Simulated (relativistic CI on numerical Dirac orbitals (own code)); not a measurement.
**Electric-dipole transitions in Lv LXXXIV**

Calculated at this level of theory: Dirac-Coulomb-Breit CI, KLI orbitals optimised for each configuration, QED by a radiative potential, unscaled Slater integrals (own radial code, finite nucleus).

Configurations in the expansion (outside the closed core [Ar] 3d10): 4s²4p³, 4s²4p²4d, 4s4p⁴, 4s²4p4d², 4s²4p²4f, 4p⁵, 4s4p³4d, 4s²4p4f², 4s4p³4f, 4s²4p4d4f, 4p³4d², 4s4p²4d², 4p³4f², 4p⁴4d, 4s4p²4d4f, 4p⁴4f. Levels of other configurations are missing.

```csv
λ vac (nm),Lower,Upper,A (s⁻¹),log gf,S velocity/length
0.80684,4s²4p²4d ²D5/2 [3],4s²4p4d² ²F°7/2 [63],4.45e+13,0.54,1.01
0.80964,4s²4p²4d ²D3/2 [2],4s²4p4d² ²D°3/2 [36],1.31e+14,0.71,0.99
0.81161,4s²4p²4f ²F°7/2 [5],4s²4p4d4f ²D5/2 [119],5.08e+13,0.48,0.96
0.81166,4s²4p²4f ²F°5/2 [4],4s²4p4d4f ²D3/2 [109],8.95e+13,0.55,0.96
0.81182,4s²4p²4d ²D5/2 [3],4s²4p4d² ²P°3/2 [62],7.85e+13,0.49,0.98
0.81207,4s²4p²4f ²F°5/2 [4],4s²4p4d4f ²F5/2 [108],8.24e+13,0.69,0.99
0.81308,4s²4p²4d ²D5/2 [3],4s²4p4d² ⁴D°5/2 [61],6.33e+13,0.58,0.99
0.81336,4s²4p²4f ²F°7/2 [5],4s²4p4d4f ²D5/2 [118],4.30e+13,0.41,0.96
0.81353,4s²4p³ ²P°3/2 [1],4s²4p²4d ²P1/2 [18],8.31e+13,0.22,1.02
0.81423,4s²4p³ ²P°3/2 [1],4s²4p²4d ²D3/2 [17],1.06e+14,0.62,1.02
0.81490,4s²4p²4d ²D3/2 [2],4s²4p4d² ²P°1/2 [35],6.80e+13,0.13,1.03
0.81531,4s²4p²4f ²F°7/2 [5],4s²4p4d4f ²G9/2 [117],8.50e+13,0.93,1.02
0.81564,4s²4p³ ⁴S°3/2 [6],4s²4p²4d ⁴P1/2 [169],7.46e+13,0.17,1.02
0.81682,4s²4p³ ⁴S°3/2 [6],4s²4p²4d ²F5/2 [168],2.43e+13,0.16,1.02
0.81690,4s²4p³ ²P°3/2 [1],4s²4p²4d ²D5/2 [16],7.06e+13,0.63,1.02
0.81748,4s²4p³ ⁴S°3/2 [6],4s²4p²4d ²D3/2 [166],5.44e+13,0.34,1.02
0.81759,4s²4p²4f ²F°7/2 [5],4s²4p4d4f ²F7/2 [116],8.99e+13,0.86,0.99
0.81867,4s²4p³ ²P°1/2 [8],4s²4p²4d ²D3/2 [170],5.55e+13,0.35,1.02
0.81926,4s²4p²4f ²F°5/2 [4],4s²4p4d4f ²G7/2 [107],9.06e+13,0.86,1.01
0.82164,4s²4p³ ²D°5/2 [7],4s²4p²4d ²F5/2 [168],3.49e+13,0.33,1.02
0.82166,4s²4p³ ²D°5/2 [7],4s²4p²4d ²F7/2 [167],4.86e+13,0.59,1.02
0.82373,4s²4p²4d ²D5/2 [3],4s²4p²4f ²F°5/2 [56],2.83e+13,0.24,0.99
0.82510,4s²4p²4d ²D5/2 [3],4s²4p²4f ²F°7/2 [55],4.32e+13,0.55,1.00
0.83495,4s²4p²4d ²D3/2 [2],4s²4p4d² ⁴G°5/2 [34],2.89e+13,0.26,1.01
0.86809,4s²4p²4f ²F°5/2 [4],4s4p³4f ²G7/2 [92],1.94e+13,0.24,1.06
0.86917,4s²4p²4d ²D5/2 [3],4s4p³4d ²D°5/2 [44],2.18e+13,0.17,1.01
0.86958,4s²4p³ ²D°5/2 [7],4s4p⁴ ²D3/2 [145],5.32e+13,0.38,1.01
0.87187,4s²4p²4f ²F°5/2 [4],4s4p³4f ²D3/2 [91],2.87e+13,0.12,0.98
0.87228,4s²4p²4f ²F°7/2 [5],4s4p³4f ²D5/2 [104],2.90e+13,0.30,0.98
0.87229,4s²4p²4d ²D5/2 [3],4s4p³4d ²P°3/2 [43],2.48e+13,0.05,1.00
0.87256,4s²4p²4d ²D3/2 [2],4s4p³4d ²F°5/2 [32],4.23e+13,0.46,1.02
0.87305,4s²4p³ ²P°3/2 [1],4s4p⁴ ²P3/2 [11],3.98e+13,0.26,1.00
0.87636,4s²4p²4f ²F°7/2 [5],4s4p³4f ²G9/2 [101],2.90e+13,0.52,1.04
0.87675,4s²4p²4f ²F°5/2 [4],4s4p³4f ²F5/2 [90],2.61e+13,0.26,1.00
0.87697,4s²4p²4f ²F°7/2 [5],4s4p³4f ²F7/2 [100],2.60e+13,0.38,1.01
0.87712,4s²4p²4d ²D3/2 [2],4s4p³4d ²D°3/2 [31],2.16e+13,0.00,1.01
0.88181,4s²4p²4d ²D5/2 [3],4s4p³4d ⁴D°7/2 [41],2.61e+13,0.39,1.02
0.88285,4s²4p³ ²D°5/2 [7],4s4p⁴ ²D5/2 [135],2.45e+13,0.24,1.01
2.1993,4s²4p²4d ²G7/2 [15],4s²4p²4f ²H°9/2 [59],4.88e+12,0.55,1.01
2.2482,4s²4p²4d ²D5/2 [16],4s²4p4d² ²F°7/2 [63],4.86e+12,0.47,1.00
2.2607,4s²4p³ ⁴S°3/2 [6],4s²4p²4d ⁴P5/2 [27],4.74e+12,0.34,1.01
2.2821,4s²4p³ ²D°5/2 [7],4s²4p²4d ²F7/2 [28],4.77e+12,0.47,1.01
2.3008,4s4p⁴ ²P3/2 [11],4s4p³4d ²D°5/2 [44],4.47e+12,0.33,1.01
2.3281,4s²4p³ ²P°3/2 [1],4s²4p²4d ²D5/2 [3],2.74e+12,0.13,1.01
2.3841,4s²4p²4d ²F7/2 [28],4s²4p4d² ²G°9/2 [77],4.53e+12,0.59,1.01
```

Terms are leading LS components. Brackets give the number of a level in order of energy, since labels repeat. The list gives strong lines, with weight on those to low levels, among the lowest 200 of 1625 levels, so that lines to higher ones, which can be the strongest, are missing. Levels whose partners in the same complex of configurations lie outside the list can be far off, and so can their lines. Rates are taken at the computed energies, electric ones in the length gauge. A velocity-to-length ratio far from 1 marks an uncertain rate.

At this charge energies of transitions that change n are usually good to better than 1 %, and those within a shell (Δn = 0) to a few per cent.

Question: From the table, what is the radiative lifetime of 4s²4p4d² ²F°7/2?

Answer: The listed rates from this level add up to about 4.94e+13 s⁻¹, 99 % of its decay; with all channels τ = 2.01e-14 s.

LS names give the leading component of a level, which can be under half, so a name can repeat, a term be missing and a line seem to break the LS rules.

Cost: the calculation behind this took 0.77 s (wall time) on one thread (processor not recorded).
